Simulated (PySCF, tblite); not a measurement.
Isomers of C6H11OP. Computed with GFN2-xTB (tblite): harmonic, unscaled wavenumbers at the GFN2-xTB geometry, gas phase. Errors from tens to a few hundred cm⁻¹ against measured bands are possible. Modes of hydrogen on phosphorus can be 10 to 20 % off. One conformer each.

Electronic energies: PBE0/pcSseg-1 single points on the GFN2-xTB geometries (PySCF, gas phase).

```json
{"SMILES": "CC1=C[P@]1(=O)C(C)C", "electronic energy, lowest = 0 (kJ/mol)": "177.2"}
{"SMILES": "COC1=C(C)CPC1", "electronic energy, lowest = 0 (kJ/mol)": "133.4"}
{"SMILES": "C=C[C@@H]1CCC[P@H]1=O", "electronic energy, lowest = 0 (kJ/mol)": "81.5"}
{"SMILES": "CC1=CCC[P@]1(C)=O", "electronic energy, lowest = 0 (kJ/mol)": "0.0"}
{"SMILES": "C=C[P@@](C)(=O)C1CC1", "electronic energy, lowest = 0 (kJ/mol)": "115.0"}
{"SMILES": "C=CC[P@@]1(=O)C[C@H]1C", "electronic energy, lowest = 0 (kJ/mol)": "171.4"}
```

Task: How do GFN2-xTB zero-point energies change the relative energies?

Result: 
| SMILES | ZPE (kJ/mol) | of it from modes above 1550 cm⁻¹ | electronic (kJ/mol) | with ZPE, lowest = 0 (kJ/mol) | lowest mode (cm⁻¹) | rings |
| --- | --- | --- | --- | --- | --- | --- |
| CC1=CCC[P@]1(C)=O | 408.2 | 207.6 | 0.0 | 0.0 | 81 | 1 |
| C=C[C@@H]1CCC[P@H]1=O | 409.3 | 203.1 | 81.5 | 82.6 | 44 | 1 |
| C=C[P@@](C)(=O)C1CC1 | 403.4 | 211.5 | 115.0 | 110.1 | 34 | 1 |
| COC1=C(C)CPC1 | 404.7 | 201.0 | 133.4 | 129.9 | 54 | 1 |
| C=CC[P@@]1(=O)C[C@H]1C | 404.9 | 210.2 | 171.4 | 168.0 | 39 | 1 |
| CC1=C[P@]1(=O)C(C)C | 405.2 | 208.5 | 177.2 | 174.2 | 42 | 1 |

The zero-point energies span 5.9 kJ/mol, from `C=C[P@@](C)(=O)C1CC1` to `C=C[C@@H]1CCC[P@H]1=O`. The order is unchanged.

Task: And how do the electronic energies of GFN2-xTB itself compare?

Result: `CC1=CCC[P@]1(C)=O` 0.0; `C=C[C@@H]1CCC[P@H]1=O` 29.0; `C=C[P@@](C)(=O)C1CC1` 122.1; `COC1=C(C)CPC1` 156.9; `C=CC[P@@]1(=O)C[C@H]1C` 189.1; `CC1=C[P@]1(=O)C(C)C` 225.9 kJ/mol, lowest = 0. Against the energies above, taken from the same isomer `CC1=CCC[P@]1(C)=O`, the largest difference is 52.5 kJ/mol.

Task: What do entropy and thermal enthalpy add at 298.15 K and 1 bar (rigid rotor, harmonic oscillator, one conformer each)?

Result: 
| SMILES | point group | symmetry number | S (J/(mol K)) | H − H(0) (kJ/mol) | ZPE + H − H(0) − TS (kJ/mol) |
| --- | --- | --- | --- | --- | --- |
| CC1=CCC[P@]1(C)=O | C1 | 1 | 396.3 | 27.89 | 318.0 |
| C=C[C@@H]1CCC[P@H]1=O | C1 | 1 | 384.5 | 25.39 | 320.1 |
| C=C[P@@](C)(=O)C1CC1 | C1 | 1 | 415.0 | 29.32 | 309.0 |
| COC1=C(C)CPC1 | C1 | 1 | 398.2 | 27.45 | 313.4 |
| C=CC[P@@]1(=O)C[C@H]1C | C1 | 1 | 413.7 | 28.98 | 310.5 |
| CC1=C[P@]1(=O)C(C)C | C1 | 1 | 422.3 | 30.64 | 310.0 |

Wall-clock times with 19 atoms in the input, where recorded: PBE0/pcSseg-1 NMR shielding in PySCF (6 runs), 33 s to 2.1 min each. They ran on one thread of Arm Neoverse V1 or Intel Xeon 6975P-C (where recorded). Each time covers all that its run computed. Some hosts were shared, so the times are rough.
